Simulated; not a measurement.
`BSC=C`. Total charge 0; spin multiplicity 1.

```xyz
9

B     1.3331    0.5921   -1.5219
S     0.1212    1.1229   -0.3681
C    -0.3733   -0.3396    0.4683
C    -1.2939   -0.3345    1.4216
H     1.6425   -0.5573   -1.5963
H     1.8095    1.4425   -2.2065
H     0.1281   -1.2474    0.1498
H    -1.7915    0.5764    1.7351
H    -1.5756   -1.2552    1.9180
```

Question: What are the harmonic wavenumbers in cm⁻¹ at PBE0-D4/def2-TZVP (finite differences of forces, unscaled)? (Best estimate.)

Answer: Computed: 94, 227, 408, 453, 633, 711, 801, 849, 923, 945, 1002, 1046, 1186, 1286, 1417, 1674, 2604, 2711, 3162, 3192, 3254.

Question: Is this a minimum?

Answer: Yes, all 21 modes are real.

Question: Give the ideal-gas thermochemistry at 298.15 K and 1 bar (rigid rotor, harmonic oscillator; point group Cs, symmetry number 1).

Answer: Zero-point energy 170.9 kJ/mol; H(298) − E = 187.2 kJ/mol; entropy 302.0 J/(mol·K), of which translation 162.2, rotation 103.1, vibration 36.7; G(298) − E = 97.2 kJ/mol. Modes under 100 cm⁻¹ are hindered rotations or soft bends, so the harmonic entropy is rough.

Wall times of runs on this molecule (9 atoms): PBE0-D4/def2-TZVP relaxation, 20 s; PBE0-D4/def2-TZVP vibrational analysis, 1.8 min. They ran on 2 threads of AMD EPYC 7B13. The hosts were shared with other jobs. The program was a development build.
